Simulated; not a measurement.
C$_{2}$H$_{5}$BClN (`B/N=C(/C)Cl`). Total charge 0; spin multiplicity 1.

```xyz
10

B    -0.8315   -0.3938   -1.9314
N    -0.3620    0.0632   -0.7384
C     0.0404    0.5385    0.3201
C     0.7150   -0.1909    1.4304
Cl   -0.1576    2.2633    0.6517
H    -0.0952   -0.4045   -2.8745
H    -1.9594   -0.7882   -1.9939
H     0.1379   -0.0818    2.3508
H     0.8100   -1.2448    1.1746
H     1.7024    0.2389    1.6107
```

What are the harmonic wavenumbers in cm⁻¹ at PBE0-D4/def2-TZVP (finite differences of forces, unscaled)? (Estimate.)

The calculation gave: 106, 155, 214, 329, 458, 466, 521, 612, 909, 916, 967, 1045, 1120, 1141, 1308, 1395, 1462, 1468, 1974, 2575, 2657, 3066, 3138, 3173.

Is this a minimum?

Yes, all 24 modes are real.

Give the ideal-gas thermochemistry at 298.15 K and 1 bar (rigid rotor, harmonic oscillator; point group Cs, symmetry number 1).

Zero-point energy 186.5 kJ/mol; H(298) − E = 205.3 kJ/mol; entropy 328.1 J/(mol·K), of which translation 164.9, rotation 111.2, vibration 52.0; G(298) − E = 107.5 kJ/mol.

And at 400, 500, 600, 800 and 1000 K?


```json
{"T (K)": "400", "H − E (kJ/mol)": "216.0", "S (J/mol/K)": "358.8", "G − E (kJ/mol)": "72.5"}
{"T (K)": "500", "H − E (kJ/mol)": "228.3", "S (J/mol/K)": "386.1", "G − E (kJ/mol)": "35.2"}
{"T (K)": "600", "H − E (kJ/mol)": "242.0", "S (J/mol/K)": "411.1", "G − E (kJ/mol)": "-4.7"}
{"T (K)": "800", "H − E (kJ/mol)": "273.0", "S (J/mol/K)": "455.5", "G − E (kJ/mol)": "-91.4"}
{"T (K)": "1000", "H − E (kJ/mol)": "307.4", "S (J/mol/K)": "493.9", "G − E (kJ/mol)": "-186.5"}
```

Wall-clock times of runs on this molecule (10 atoms): PBE0-D4/def2-TZVP relaxation, 17 s; PBE0-D4/def2-TZVP vibrational analysis, 89 s. They ran on 4 threads of Arm Neoverse V2. The hosts were shared, and the program was a development build.
